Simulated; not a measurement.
Isolated molecules relaxed with PBE0-D4/def2-TZVP; ΔE leaves out vibrations. CCSD(T)/CBS is the MP2 limit (def2-TZVPP, def2-QZVPP) plus CCSD(T) − MP2 in def2-TZVPP, frozen cores. This one scheme is used for every species. DFT in def2-TZVPP. B3LYP here is the variant with VWN-RPA as its local correlation; programs differ in this. For Se outer-core shells are correlated without core-valence functions, which leaves a few kJ/mol of doubt a bond. Scalar relativity is left out up to krypton. Each species was taken in one conformer, which may not be the lowest.

`OC#C[SeH]` + `[F][AlH2]` → `[F][AlH][SeH]` + `C#CO`  (formal exchange of groups at the Se–C bond)

(1) Is it downhill or uphill in electronic energy at CCSD(T)/CBS, and by how much? (Estimate.)

(2) What do these levels give: BLYP-D4, B97M-V, B3LYP-D4, PBE, BHLYP, SCS-MP2/def2-TZVPP? (Best estimate.)

(3) What do rigid-rotor, harmonic-oscillator terms from PBE0-D4/def2-TZVP frequencies (298.15 K, 1 bar) make of the CCSD(T)/CBS value? (Estimate.)

Largest T1 diagnostic among the species: 0.013.

## Answers

(1) Computed: Downhill: ΔE = -169.4 kJ/mol.

(2) The program gave: BLYP-D4 -152.8, B97M-V -149.5, B3LYP-D4 -158.8, PBE -156.2, BHLYP -165.3, SCS-MP2/def2-TZVPP -157.9 kJ/mol.

(3) The program gave: ΔZPE = +7.4 kJ/mol, ΔH = -162.2 kJ/mol, ΔS = 4 J/(mol·K), ΔG = -163.4 kJ/mol.

From PBE to PBE0 (25 % exact exchange), in def2-TZVPP and without D4, ΔE moves by −6.0 kJ/mol. In def2-TZVPP, CCSD(T) changes the Hartree–Fock value by +8.0 kJ/mol (the triples alone add +1.8 kJ/mol) and MP2 changes it by +8.3 kJ/mol. At CCSD(T), def2-SVP lies +9.9 kJ/mol from the extrapolated value and def2-TZVPP +7.5 kJ/mol.

Wall times of runs on species here (4 to 6 atoms): CCSD(T)/def2-SVP single point (4 runs), 0.15 to 3.4 s each; B3LYP-D4/def2-TZVPP single point (4 runs), 0.45 to 3 s each; PBE0-D4/def2-TZVP relaxation (4 runs), 1.4 to 21 s each; PBE0-D4/def2-TZVP vibrational analysis (4 runs), 3 to 66 s each. They ran on 2 to 4 threads of various AMD EPYC and Arm Neoverse processors. The hosts were shared, and the program was a development build.
